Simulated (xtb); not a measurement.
The aim was a calculation of Ti, triplet (GFN-xTB shapes and energies of metal compounds can be far from the true ones), atoms displaced at random by about 0.06 Å a coordinate with xtb with GFN2-xTB.

The xtb input:
```
$ xtb mol.xyz --gfn 2 --chrg 0 --uhf 2 --ohess --alpb ethher --json

# file mol.xyz
1

Ti    -0.00105163     0.05998950    -0.07082932
```

What the program printed (banner, timings and long lists left out):

```
   ID    Z sym.   atoms
    1   22 Ti     1

           -------------------------------------------------
          |                Calculation Setup                |
           -------------------------------------------------

########################################################################
[ERROR] Program stopped due to fatal error
-2- Could not setup defaults
-1- solv_model_loadInternalParam: solvent: 'ethher' is not parametrized
########################################################################
```

Question: Find the mistake and give the fix.

Answer: The solvent name is misspelt. The program stops before any SCF cycle: `-1- solv_model_loadInternalParam: solvent: 'ethher' is not parametrized`. Mend: a solvent from the ALPB list, or none as in the mended run.
```diff
-$ xtb mol.xyz --gfn 2 --chrg 0 --uhf 2 --ohess --alpb ethher --json
+$ xtb mol.xyz --gfn 2 --chrg 0 --uhf 2 --ohess --json
```
The mended run converges to -1.36550 Eh.
